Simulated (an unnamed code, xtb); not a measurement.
**C4H5AlN2: which of two structures lies lower**

We compare a, `[CH3][Al]([C]#N)[CH2]C#N`, a singlet, with b, a singlet given by its coordinates. Both are isolated molecules in the gas phase, relaxed with r2SCAN-D4/def2-SVP; the shapes shown needn't be the lowest conformers.

a (Å):

```yaml
atoms:
  - { symbol: C, position_ang: [-1.0162, 0.6289, -0.9108] }
  - { symbol: C, position_ang: [-0.0442, 1.9215, 2.0805] }
  - { symbol: C, position_ang: [0.0363, -1.3263, 1.7414] }
  - { symbol: C, position_ang: [-0.2080, -2.4263, 0.8374] }
  - { symbol: Al, position_ang: [-0.3688, 0.4137, 0.8932] }
  - { symbol: N, position_ang: [0.1508, 2.8238, 2.7949] }
  - { symbol: N, position_ang: [-0.4264, -3.2622, 0.0551] }
  - { symbol: H, position_ang: [-1.1872, 1.6779, -1.1968] }
  - { symbol: H, position_ang: [-0.3055, 0.1877, -1.6318] }
  - { symbol: H, position_ang: [-1.9613, 0.0755, -1.0514] }
  - { symbol: H, position_ang: [1.0890, -1.3334, 2.0801] }
  - { symbol: H, position_ang: [-0.5734, -1.4387, 2.6572] }
```

b (Å):

```
atom    x (Å)    y (Å)    z (Å)
   C  -0.3256   0.6815   1.9670
   C  -1.6026   0.0978   1.8592
   C  -0.6154   0.3596  -1.3751
   C  -0.3466  -1.0012  -0.9789
  Al  -1.1823   1.3897   0.2275
   N   0.5423   1.3889   1.5590
   N  -0.1673  -2.0755  -0.5610
   H  -2.3327   0.4110   2.6164
   H  -1.5953  -0.9793   1.6394
   H  -1.8627   2.8075   0.2523
   H   0.2880   0.8164  -1.8157
   H  -1.4030   0.3817  -2.1488
```

Close contacts (Å): C1–C2 1.41, C1–Al5 2.06, C1–N6 1.19, C2–Al5 2.12, C3–C4 1.44, C3–Al5 1.99, C4–N7 1.17, Al5–N6 2.18, C2–H8 1.10, C2–H9 1.10, C3–H11 1.10, C3–H12 1.10, Al5–H10 1.57.

Estimate E(b) − E(a) at the level CCSD(T)/def2-SVP + ΔMP2/def2-TZVPP.

Calculated at CCSD(T)/def2-SVP + ΔMP2/def2-TZVPP: E(b) − E(a) = +19.4 kcal/mol, so structure a lies lower.

Level by level:

| level | geometry | E(b) − E(a) (kcal/mol) | departure from the last row (kcal/mol) | job, with rough time for the two |
| --- | --- | --- | --- | --- |
| r2SCAN-D4/def2-SVP | r2SCAN-D4/def2-SVP | +12.7 | −6.7 | optimisation, 3.1 min |
| HF/def2-SVP | r2SCAN-D4/def2-SVP | +26.7 | +7.4 | part of the CCSD(T) run |
| MP2/def2-SVP | r2SCAN-D4/def2-SVP | +19.0 | −0.4 | part of the CCSD(T) run |
| CCSD(T)/def2-SVP | r2SCAN-D4/def2-SVP | +19.3 | 0.0 | single point |
| CCSD(T)/def2-SVP + ΔMP2/def2-TZVPP | r2SCAN-D4/def2-SVP | +19.4 |  | single point, 65 s |

The levels shown agree on the order. The largest departure from CCSD(T)/def2-SVP + ΔMP2/def2-TZVPP is that of HF/def2-SVP, 7.4 kcal/mol. A small imaginary or near-zero mode remains, so no thermal terms are given. Levels run at GFN2-xTB geometries aren't shown. The last row adds to CCSD(T) the change of the MP2 difference between the two basis sets, here 0.0 kcal/mol.

The correlated steps freeze 11 core orbitals. Programs: unnamed code, xtb 6.7.1; the last row on 2 threads of Intel(R) Xeon(R) Platinum 8375C CPU @ 2.90GHz (Ice Lake) on a shared host.

Wall times with 12 atoms in the input: unnamed code (10 runs), 0.36 s to 2.8 min each. They ran on 2 threads of Intel Xeon Platinum 8375C (Ice Lake). The machines were shared with other jobs. The unnamed code was a development build.
